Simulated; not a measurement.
**Worked example: CHBr2I + C3H7I → CHBrI2 + C3H7Br**

Species: CHBr2I (dibromoiodomethane) `BrC(Br)I`, singlet; C3H7I (2-iodopropane) `CC(C)I`, singlet; CHBrI2 (bromodiiodomethane) `BrC(I)I`, singlet; C3H7Br `CC(C)Br`, singlet. The partners trade Br for I; both sit on C, so the bond types are kept.

Shapes, held fixed at every level: PBE0-D4/def2-TZVP. Programs: an electronic-structure code. The zero-point and thermal change to 298 K, harmonic and unscaled (PBE0-D4/def2-TZVP), is +0.2 kJ/mol.

At CCSD(T)/def2-TZVPP; 1 Eh = 2625.50 kJ/mol:

```
species   energy (Eh)
 CHBr2I  -5481.173576
  C3H7I   -415.460775
 CHBrI2  -3205.606009
 C3H7Br  -2691.029986
```

Work out ΔH(298 K) of the reaction at this level.


1. Products less reactants: (-3205.606009) + (-2691.029986) − [(-5481.173576) + (-415.460775)] = -0.001644 Eh = -4.3 kJ/mol.
2. With the thermal change: -4.3 + (+0.2) = -4.1 kJ/mol.

Other levels give -6.5 (BHLYP-D4/def2-TZVPP) to -2.6 kJ/mol (SPW92/def2-TZVPP). No measured value is set beside it here. For atoms past krypton def2 sets carry core potentials with scalar relativity. Relativity is left out for Br unless named. Correlated rows may include outer-core shells of Br, I, which these sets cover unevenly.

Time and hardware: 28 timed runs behind this (inputs of 5 to 11 atoms) took 0.95 s to 4.8 min of wall time each (median 7.3 s), on 4 threads of Arm Neoverse V1 or Arm Neoverse V2 (where recorded). Some hosts were shared, and the program was a development build.
